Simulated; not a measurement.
Reactions of C2H7GaTe (`[CH3][Ga]([CH3])[TeH]`).

Calculated with an electronic-structure code (gas phase, PBE0-D4/def2-TZVP geometries, no zero-point term in ΔE). CBS: MP2 limit from def2 TZ/QZ plus the TZ coupled-cluster correction, frozen cores. This one scheme is used for every species. DFT in def2-TZVPP. def2 core potentials past Kr. For Ga, Ge, Te outer-core shells are correlated without core-valence functions, which leaves a few kJ/mol of doubt a bond. Scalar relativity is left out up to krypton. One conformer a species, not always the lowest.

```tsv
reaction	CCSD/CBS(def2) (kJ/mol)	B2PLYP (kJ/mol)	PBE-D4 (kJ/mol)	CCSD(T)/CBS(def2) (kJ/mol)
`[CH3][Ga]([CH3])[TeH]` + `[SiH3]C(Cl)Cl` → `[SiH3]C(Cl)(Cl)[TeH]` + `[CH3][GaH][CH3]`	175	177	168	169
`[CH3][Ga]([CH3])[TeH]` + NH₃ → `[CH3][Ga]([CH3])[NH2]` + H₂Te	75	73	80	76
`[CH3][Ga]([CH3])[TeH]` + `[NH2][GeH]([OH])[SH]` → `[CH3][Ga]([CH3])[OH]` + `[NH2][GeH]([SH])[TeH]`	23	22	18	22
`[CH3][Ga]([CH3])[TeH]` + `[CH3][Ga]([CH3])[O][SiH3]` → `[CH3][Ga]([CH3])[O][Ga]([CH3])[CH3]` + `[SiH3][TeH]`	99	97	86	96
`[CH3][Ga]([CH3])[TeH]` + `[SiH3]C([SiH3])BCl` → `[SiH3]C([SiH3])[TeH]` + `[CH3][Ga]([CH3])[BH]Cl`	206	213	206	204
`[CH3][Ga]([CH3])[TeH]` + `CN(C)N` → `CN(C)[NH][Ga]([CH3])[CH3]` + H₂Te	74	72	75	72
`[CH3][Ga]([CH3])[TeH]` + `CCCC=O` → `[CH3][Ga]([CH3])[CH]=O` + `CCC[TeH]`	181	181	179	179
`[CH3][Ga]([CH3])[TeH]` + `[NH2][Al]([F])[F]` → `[NH2][Al]([F])[TeH]` + `[CH3][Ga]([CH3])[F]`	88	83	77	88
`[CH3][Ga]([CH3])[TeH]` + `BC` → `CB[TeH]` + `[CH3][GaH][CH3]`	54	52	43	51
`[CH3][Ga]([CH3])[TeH]` + `OC=S` → `OC(=S)[TeH]` + `[CH3][GaH][CH3]`	166	159	150	161
```

Largest T1 diagnostic: 0.018, for `OC=S`.

Wall-clock times of runs on species here (3 to 20 atoms): PBE-D4/def2-TZVPP single point (28 runs), 0.3 to 6.5 s each on 2 to 5 threads, plus one NVIDIA H100 GPU for 3 of the runs; PBE0-D4/def2-TZVP vibrational analysis (20 runs), 1.5 s to 4.6 min each on 2 to 4 threads, plus one NVIDIA H100 GPU for one of the runs. They ran on various AMD EPYC, Arm Neoverse and Intel Xeon processors (where recorded). Some hosts and some GPUs were shared with other jobs. The program was a development build.
